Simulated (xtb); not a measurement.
F2OS, triplet, geometry from GFN2-xTB (a higher spin typed on purpose: for a closed-shell molecule this is an excited state).

Input for xtb:
```
$ xtb mol.xyz --gfn 2 --uhf 2 --hess --json

# file mol.xyz
4

O      1.21599968    -0.69297283     0.21713150
S     -0.02029261     0.01156434    -0.00362349
F      0.34782053     1.74261021    -0.35541844
F     -1.39263337    -1.14719318     0.16885442
```

**Question.** What does this run give for the partial charges in atom order, dipole moment, harmonic frequencies (imaginary ones negative), zero-point energy, total energy?

**Answer.** 
The partial charges in atom order is O1 -0.39, S2 0.93, F3 -0.27, F4 -0.27, the dipole moment is 0.99 D and the harmonic frequencies (imaginary ones negative) is 177, 249, 310, 412, 423, 1160 cm⁻¹. The zero-point energy comes out as 3.9 kcal/mol. The total energy is -16.6701 Eh.
